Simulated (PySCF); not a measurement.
Method: r2SCAN-D4/def2-TZVP in PySCF 2.14.0.

```python
import json, numpy as np
from pyscf import gto, dft
from fastk import lowrank_exchange
atoms = """
O      2.786532     0.729339    -0.144400
Si     1.635689    -0.271275    -0.039766
Si    -0.604299     0.453060    -0.006775
O     -1.516477    -0.918362     0.106376
H      1.859699    -1.749062     0.046057
H     -0.802961     1.366998     1.151166
H     -0.884407     1.224233    -1.248583
H     -2.473775    -0.834928     0.135925
"""
def scf(charge, spin, dm0=None):
    mol = gto.M(atom=atoms, basis='def2-tzvp', ecp={}, charge=charge, spin=spin, verbose=4, max_memory=3780)
    mf = dft.KS(mol, xc='r2scan').density_fit(auxbasis="def2-universal-jkfit")
    mf.disp = 'd4'
    mf.grids.level = 4
    mf.conv_tol = 1e-8
    mf.max_cycle = 60
    mf.kernel(dm0)
    if not mf.converged:
        mf = mf.newton().run(mf.mo_coeff, mf.mo_occ).undo_soscf()
    return mf
mf = scf(0, 0)
lowrank_exchange(mf)  # same exchange matrices as the stock routine, built faster for response steps
e, occ = np.ravel(mf.mo_energy), np.ravel(mf.mo_occ)
ev = 27.211386245988
occupied, empty = np.sort(e[occ > 0]) * ev, np.sort(e[occ == 0]) * ev
print("highest occupied levels (eV):", np.round(occupied[-6:], 3))
print("lowest empty levels (eV):", np.round(empty[:6], 3))
res = dict(converged=bool(mf.converged), energy=mf.e_tot, dispersion=float(mf.get_dispersion()) if mf.do_disp() else 0.0, nlc=bool(mf.do_nlc()), nao=mf.mol.nao, cycles=mf.cycles,
           occupied=occupied[-8:].tolist(), empty=empty[:8].tolist(), dipole=mf.dip_moment().tolist(), s2=float(mf.spin_square()[0]),
           mulliken=mf.mulliken_pop(verbose=3)[1].tolist(), meta_lowdin=mf.mulliken_meta(verbose=3)[1].tolist())
mf.grids = dft.gen_grid.Grids(mf.mol).set(level=2).build()  # coarser grid for the response steps
for singlet, n in ((True, 6), (False, 3)):
    td = mf.TDA(); td.singlet = singlet; td.nstates = n; td.conv_tol = 1e-4; td.kernel(); td.analyze(verbose=3)
    res["singlets" if singlet else "triplets"] = dict(e=(td.e * ev).tolist(), converged=np.ravel(td.converged).tolist(), f=td.oscillator_strength().tolist() if singlet else None)
dm = mf.make_rdm1()
res["vertical"] = []
for charge, spin in [(1, 1)]:
    ion = scf(charge, spin, np.array([dm / 2, dm / 2]) if dm.ndim == 2 else dm.sum(0))
    res["vertical"].append(dict(charge=charge, spin=spin, energy=ion.e_tot, converged=bool(ion.converged), s2=float(ion.spin_square()[0]), homo=float(np.ravel(ion.mo_energy)[np.ravel(ion.mo_occ) > 0].max() * ev)))
json.dump(res, open("result.json", "w"))
```

Output (fastk is a local helper that only speeds up exchange builds; the second block of atomic charges is the meta-Löwdin one):

```
nuclear repulsion = 203.095557995442
number of shells = 64
number of NR pGTOs = 250
number of NR cGTOs = 160
basis = def2-tzvp
ecp = {}

******** <class 'pyscf.df.df_jk.DFRKS'> ********
method = DFRKS
initial guess = minao
damping factor = 0
level_shift factor = 0
DIIS = <class 'pyscf.scf.diis.CDIIS'>
diis_start_cycle = 1
diis_space = 8
diis_damp = 0
SCF conv_tol = 1e-08
SCF conv_tol_grad = None
SCF max_cycles = 60
direct_scf = False
XC library pyscf.dft.libxc version 7.1.2
    S. Lehtola, C. Steigemann, M. J. T. Oliveira, and M. A. L. Marques,  SoftwareX 7, 1–5 (2018)
XC functionals = r2scan
    J. W. Furness, A. D. Kaplan, J. Ning, J. P. Perdew, and J. Sun,  J. Phys. Chem. Lett. 11, 8208–8215 (2020)
    J. W. Furness, A. D. Kaplan, J. Ning, J. P. Perdew, and J. Sun,  J. Phys. Chem. Lett. 11, 9248–9248 (2020)
    J. W. Furness, A. D. Kaplan, J. Ning, J. P. Perdew, and J. Sun,  J. Phys. Chem. Lett. 11, 8208–8215 (2020)
    J. W. Furness, A. D. Kaplan, J. Ning, J. P. Perdew, and J. Sun,  J. Phys. Chem. Lett. 11, 9248–9248 (2020)
radial grids:
    Treutler-Ahlrichs [JCP 102, 346 (1995); DOI:10.1063/1.469408] (M4) radial grids

becke partition: Becke, JCP 88, 2547 (1988); DOI:10.1063/1.454033
grids dens level: 4
symmetrized grids: False
small_rho_cutoff = 0
Initial guess from minao.
tot grids = 177192
Calc dispersion correction with DFTD4.
Parameters: xc=r2scan, atm=True
init E= -731.943644102736
  HOMO = -0.305379327622923  LUMO = -0.136784323198228  gap/eV = 4.58770
cycle= 1 E= -731.492140822078  delta_E= 0.452  |g|= 1.31  |ddm|=  2.3
  HOMO = -0.0704072624198261  LUMO = -0.0256423538008593  gap/eV = 1.21812
cycle= 2 E= -725.435945758248  delta_E= 6.06  |g|= 3.82  |ddm|= 6.01
  HOMO = -0.196538767346414  LUMO = -0.114352411483495  gap/eV = 2.23640
cycle= 3 E= -731.633378103799  delta_E= -6.2  |g|= 0.896  |ddm|= 5.86
  HOMO = -0.230001448862929  LUMO = -0.106442258136134  gap/eV = 3.36222
cycle= 4 E= -731.79777089819  delta_E= -0.164  |g|= 0.466  |ddm|= 0.83
  HOMO = -0.231492537805227  LUMO = -0.111023475345384  gap/eV = 3.27813
cycle= 5 E= -731.830784465979  delta_E= -0.033  |g|= 0.111  |ddm|= 0.255
  HOMO = -0.235299218153251  LUMO = -0.112082555224603  gap/eV = 3.35290
cycle= 6 E= -731.833331063167  delta_E= -0.00255  |g|= 0.0735  |ddm|= 0.118
  HOMO = -0.238356164626289  LUMO = -0.111860586206149  gap/eV = 3.44212
cycle= 7 E= -731.834443308145  delta_E= -0.00111  |g|= 0.0247  |ddm|= 0.0384
  HOMO = -0.240106309950882  LUMO = -0.112180429658444  gap/eV = 3.48104
cycle= 8 E= -731.834570427225  delta_E= -0.000127  |g|= 0.00274  |ddm|= 0.0141
  HOMO = -0.240279804123603  LUMO = -0.112249622814545  gap/eV = 3.48388
cycle= 9 E= -731.8345720646  delta_E= -1.64e-06  |g|= 0.000581  |ddm|= 0.00254
  HOMO = -0.240240554679538  LUMO = -0.112189784146153  gap/eV = 3.48444
cycle= 10 E= -731.834572154992  delta_E= -9.04e-08  |g|= 0.000152  |ddm|= 0.000688
  HOMO = -0.240257054588618  LUMO = -0.112204750367091  gap/eV = 3.48448
cycle= 11 E= -731.834572161566  delta_E= -6.57e-09  |g|= 2.09e-05  |ddm|= 0.000147
  HOMO = -0.240253648952645  LUMO = -0.112201173486724  gap/eV = 3.48449
Extra cycle  E= -731.834572161576  delta_E= -1.07e-11  |g|= 2.13e-05  |ddm|= 3.71e-05
converged SCF energy = -731.834572161576
highest occupied levels (eV): [-9.816 -8.885 -8.218 -8.187 -7.796 -6.538]
lowest empty levels (eV): [-3.053 -1.419 -0.425  0.87   1.192  1.759]
Calc dispersion correction with DFTD4.
Parameters: xc=r2scan, atm=True
Dipole moment(X, Y, Z, Debye): -4.52108, -1.45859,  0.25605
 ** Mulliken atomic charges  **
charge of    0O =     -0.50899
charge of    1Si =      0.50549
charge of    2Si =      0.30735
charge of    3O =     -0.53722
charge of    4H =     -0.02699
charge of    5H =     -0.03383
charge of    6H =     -0.03367
charge of    7H =      0.32786
 ** Mulliken atomic charges  **
charge of    0O =     -0.73849
charge of    1Si =      0.82006
charge of    2Si =      0.61894
charge of    3O =     -0.75412
charge of    4H =     -0.11069
charge of    5H =     -0.09745
charge of    6H =     -0.09739
charge of    7H =      0.35913
tot grids = 67760

******** <class 'pyscf.tdscf.rks.TDA'> for <class 'pyscf.df.df_jk.DFRKS'> ********
nstates = 6 singlet
deg_eia_thresh = 1.000e-03
wfnsym = None
conv_tol = 0.0001
eigh lindep = 1e-12
eigh level_shift = 0
eigh max_cycle = 100

Excitation energies (eV)
[3.59549084 5.10568418 5.23823693 5.31799668 5.95240264 5.98148858]

** Singlet excitation energies and oscillator strengths **
Excited State   1:      3.59549 eV    344.83 nm  f=0.0027
Excited State   2:      5.10568 eV    242.84 nm  f=0.0004
Excited State   3:      5.23824 eV    236.69 nm  f=0.0127
Excited State   4:      5.31800 eV    233.14 nm  f=0.0058
Excited State   5:      5.95240 eV    208.29 nm  f=0.0026
Excited State   6:      5.98149 eV    207.28 nm  f=0.0456

******** <class 'pyscf.tdscf.rks.TDA'> for <class 'pyscf.df.df_jk.DFRKS'> ********
nstates = 3 triplet
deg_eia_thresh = 1.000e-03
wfnsym = None
conv_tol = 0.0001
eigh lindep = 1e-12
eigh level_shift = 0
eigh max_cycle = 100

Excitation energies (eV)
[3.00382868 3.60846105 4.56748883]

** Triplet excitation energies and oscillator strengths **
Excited State   1:      3.00383 eV    412.75 nm  f=0.0000
Excited State   2:      3.60846 eV    343.59 nm  f=0.0000
Excited State   3:      4.56749 eV    271.45 nm  f=0.0000

nuclear repulsion = 203.095557995442
number of shells = 64
number of NR pGTOs = 250
number of NR cGTOs = 160
basis = def2-tzvp
ecp = {}

******** <class 'pyscf.df.df_jk.DFUKS'> ********
method = DFUKS
initial guess = minao
damping factor = 0
level_shift factor = 0
DIIS = <class 'pyscf.scf.diis.CDIIS'>
diis_start_cycle = 1
diis_space = 8
diis_damp = 0
SCF conv_tol = 1e-08
SCF conv_tol_grad = None
SCF max_cycles = 60
direct_scf = False
number electrons alpha = 24  beta = 23
XC library pyscf.dft.libxc version 7.1.2
    S. Lehtola, C. Steigemann, M. J. T. Oliveira, and M. A. L. Marques,  SoftwareX 7, 1–5 (2018)
XC functionals = r2scan
    J. W. Furness, A. D. Kaplan, J. Ning, J. P. Perdew, and J. Sun,  J. Phys. Chem. Lett. 11, 8208–8215 (2020)
    J. W. Furness, A. D. Kaplan, J. Ning, J. P. Perdew, and J. Sun,  J. Phys. Chem. Lett. 11, 9248–9248 (2020)
    J. W. Furness, A. D. Kaplan, J. Ning, J. P. Perdew, and J. Sun,  J. Phys. Chem. Lett. 11, 8208–8215 (2020)
    J. W. Furness, A. D. Kaplan, J. Ning, J. P. Perdew, and J. Sun,  J. Phys. Chem. Lett. 11, 9248–9248 (2020)
radial grids:
    Treutler-Ahlrichs [JCP 102, 346 (1995); DOI:10.1063/1.469408] (M4) radial grids

becke partition: Becke, JCP 88, 2547 (1988); DOI:10.1063/1.454033
grids dens level: 4
symmetrized grids: False
small_rho_cutoff = 0
tot grids = 177192
Calc dispersion correction with DFTD4.
Parameters: xc=r2scan, atm=True
init E= -731.834347588045
  alpha nocc = 24  HOMO = -0.240258416913086  LUMO = -0.112205364576219
  beta  nocc = 23  HOMO = -0.286509253449762  LUMO = -0.240258416913093

WARN: HOMO -0.240258416913086 >= LUMO -0.240258416913093

cycle= 1 E= -731.401452680884  delta_E= 0.433  |g|= 0.384  |ddm|= 0.509
  alpha nocc = 24  HOMO = -0.461259297980805  LUMO = -0.389801693702388
  beta  nocc = 23  HOMO = -0.494332429982679  LUMO = -0.460201732661783
  HOMO = -0.461259297981  LUMO = -0.460201732662  gap/eV = 0.02878
cycle= 2 E= -730.765441948319  delta_E= 0.636  |g|=  1.2  |ddm|= 0.933
  alpha nocc = 24  HOMO = -0.525023517990795  LUMO = -0.348709960476931
  beta  nocc = 23  HOMO = -0.515336039175223  LUMO = -0.486196253700234
  HOMO = -0.515336039175  LUMO = -0.4861962537  gap/eV = 0.79293
cycle= 3 E= -731.45404247783  delta_E= -0.689  |g|= 0.266  |ddm|= 0.774
  alpha nocc = 24  HOMO = -0.488605271477426  LUMO = -0.345197730736203
  beta  nocc = 23  HOMO = -0.475069921471391  LUMO = -0.470836904355821
  HOMO = -0.475069921471  LUMO = -0.470836904356  gap/eV = 0.11519
cycle= 4 E= -731.479778676444  delta_E= -0.0257  |g|= 0.08  |ddm|= 0.168
  alpha nocc = 24  HOMO = -0.481428286089675  LUMO = -0.33496953627008
  beta  nocc = 23  HOMO = -0.475743158789181  LUMO = -0.459555562841051
  HOMO = -0.475743158789  LUMO = -0.459555562841  gap/eV = 0.44049
cycle= 5 E= -731.482029422184  delta_E= -0.00225  |g|= 0.0274  |ddm|= 0.0637
  alpha nocc = 24  HOMO = -0.482699903635219  LUMO = -0.338443219521587
  beta  nocc = 23  HOMO = -0.478955173587068  LUMO = -0.460493309787831
  HOMO = -0.478955173587  LUMO = -0.460493309788  gap/eV = 0.50237
cycle= 6 E= -731.482328577601  delta_E= -0.000299  |g|= 0.0182  |ddm|= 0.0345
  alpha nocc = 24  HOMO = -0.481846469186451  LUMO = -0.337775397093914
  beta  nocc = 23  HOMO = -0.478833905581874  LUMO = -0.459164485850207
  HOMO = -0.478833905582  LUMO = -0.45916448585  gap/eV = 0.53523
cycle= 7 E= -731.482505742208  delta_E= -0.000177  |g|= 0.0037  |ddm|= 0.0128
  alpha nocc = 24  HOMO = -0.481269000267093  LUMO = -0.338899856092809
  beta  nocc = 23  HOMO = -0.478663055289269  LUMO = -0.459519413819714
  HOMO = -0.478663055289  LUMO = -0.45951941382  gap/eV = 0.52093
cycle= 8 E= -731.482518306122  delta_E= -1.26e-05  |g|= 0.00168  |ddm|= 0.00544
  alpha nocc = 24  HOMO = -0.481430108557468  LUMO = -0.338860703358606
  beta  nocc = 23  HOMO = -0.478938560460707  LUMO = -0.459436812722726
  HOMO = -0.478938560461  LUMO = -0.459436812723  gap/eV = 0.53067
cycle= 9 E= -731.482520697781  delta_E= -2.39e-06  |g|= 0.000675  |ddm|= 0.0024
  alpha nocc = 24  HOMO = -0.481255695631526  LUMO = -0.338973185442143
  beta  nocc = 23  HOMO = -0.478834109301505  LUMO = -0.459438927112718
  HOMO = -0.478834109302  LUMO = -0.459438927113  gap/eV = 0.52777
cycle= 10 E= -731.482521182731  delta_E= -4.85e-07  |g|= 0.000549  |ddm|= 0.0014
  alpha nocc = 24  HOMO = -0.481358693180206  LUMO = -0.338972881581171
  beta  nocc = 23  HOMO = -0.478923561899718  LUMO = -0.459419119257418
  HOMO = -0.4789235619  LUMO = -0.459419119257  gap/eV = 0.53074
cycle= 11 E= -731.482521330414  delta_E= -1.48e-07  |g|= 0.000377  |ddm|= 0.000743
  alpha nocc = 24  HOMO = -0.481330116745033  LUMO = -0.339007514215247
  beta  nocc = 23  HOMO = -0.478904784161326  LUMO = -0.459434759009946
  HOMO = -0.478904784161  LUMO = -0.45943475901  gap/eV = 0.52981
cycle= 12 E= -731.482521420467  delta_E= -9.01e-08  |g|= 5.56e-05  |ddm|= 0.000335
  alpha nocc = 24  HOMO = -0.48132178241288  LUMO = -0.33900963665689
  beta  nocc = 23  HOMO = -0.478893150241605  LUMO = -0.459433102512916
  HOMO = -0.478893150242  LUMO = -0.459433102513  gap/eV = 0.52953
cycle= 13 E= -731.482521421886  delta_E= -1.42e-09  |g|= 3.98e-05  |ddm|= 6.71e-05
  alpha nocc = 24  HOMO = -0.481328531316615  LUMO = -0.339012429871055
  beta  nocc = 23  HOMO = -0.478897692713869  LUMO = -0.459441207466762
  HOMO = -0.478897692714  LUMO = -0.459441207467  gap/eV = 0.52944
Extra cycle  E= -731.482521413159  delta_E= 8.73e-09  |g|= 0.00014  |ddm|= 0.000101
converged SCF energy = -731.482521413159  <S^2> = 0.76375873  2S+1 = 2.0137117
```

Cost: very roughly 8 core-minutes.
